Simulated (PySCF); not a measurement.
Two species compared at the same levels of theory.

First species: Cu(SMe2)(SH), C2H7CuS2 (singlet state).
Bonds: Cu1–S2, Cu1–S11, S2–C3, S2–C4. Hydrogens: H5, H6, H7 on C3; H8, H9, H10 on C4; H12 on S11.

Second species: C₇H₁₁NO.
InChI=1S/C7H11NO/c1-5-6(2)7(9)8(3)4/h5H,1-2H2,3-4H3

Levels: wB97X-D/def2-SVPD for dipole moment, HOMO energy, LUMO energy, HOMO–LUMO gap, static isotropic polarisability and electronic spatial extent ⟨r²⟩ about the centre of nuclear charge; TDDFT wB97X-D/def2-SVPD for lowest singlet excitation; TDA wB97X-D/def2-SVPD for lowest triplet excitation (Tamm–Dancoff); PBE0-D3(BJ)/def2-SVP for rotational constant A and rotational constant C. Geometries: PBE0-D3(BJ)/def2-SVP. Each species is one conformer at its optimised geometry, gas phase, non-relativistic unless stated. Electronic properties by PySCF.

Dipoles, sizes and rotational constants follow the conformer. The torsions of the flexible species, by atom-mapped SMILES:
- `[CH2:1]=[CH:2][C:3](=[CH2:4])[C:5](=[O:6])[N:7]([CH3:8])[CH3:9]`: C1–C2–C3–C4 -178°, C2–C3–C5–O6 -105°, C3–C5–N7–C8 7°

(1) Which of the two has the higher rotational constant C, and by how much?

(2) Which has the higher ⟨r²⟩?

(3) Which of the two has the higher HOMO energy, and by how much?

(4) Which has the higher LUMO energy?

(5) Which of the two has the higher S1 energy, and by how much?

(6) Which has the higher T1 energy?

(7) Which has the higher rotational constant A?

(8) Which of the two has the higher HOMO–LUMO gap, and by how much?

Answers

(1) The second: 1.160 GHz against 0.903 GHz, a difference of 0.257 GHz.

(2) The first: 1284 bohr² against 1222 bohr², a difference of 62 bohr².

(3) The first: -7.45 eV against -8.66 eV, a difference of 1.21 eV.

(4) The first: 1.05 eV against 0.55 eV, a difference of 0.50 eV.

(5) The second: 5.30 eV against 4.62 eV, a difference of 0.68 eV.

(6) The first: 4.44 eV against 3.22 eV, a difference of 1.22 eV.

(7) The first: 5.718 GHz against 2.163 GHz, a difference of 3.555 GHz.

(8) The second: 9.21 eV against 8.50 eV, a difference of 0.71 eV.

On the first: A dipole of 8.06 D is allowed in Cs, and pure rotational transitions are dipole-allowed. No computed singlet falls in the visible range (750 to 380 nm, 1.65 to 3.26 eV); S1 lies 1.36 eV above its blue end.

On the second: A dipole of 3.77 D is allowed in C1, and pure rotational transitions are dipole-allowed. S1 lies 3.91 eV below the HOMO–LUMO gap; its leading configuration is HOMO→LUMO, weight 0.44, beside HOMO−2→LUMO, weight 0.33.

Wall-clock times with 12 to 20 atoms in the input: PBE0-D3(BJ)/def2-SVP geometry optimisation (2 runs), 70 s to 2.6 min each; TDDFT wB97X-D/def2-SVPD (2 runs), 48 s to 6.7 min each. They ran on one thread of Arm Neoverse V2 (where recorded). This isn't a like-for-like benchmark. Some hosts were shared with other jobs, which can slow a run.
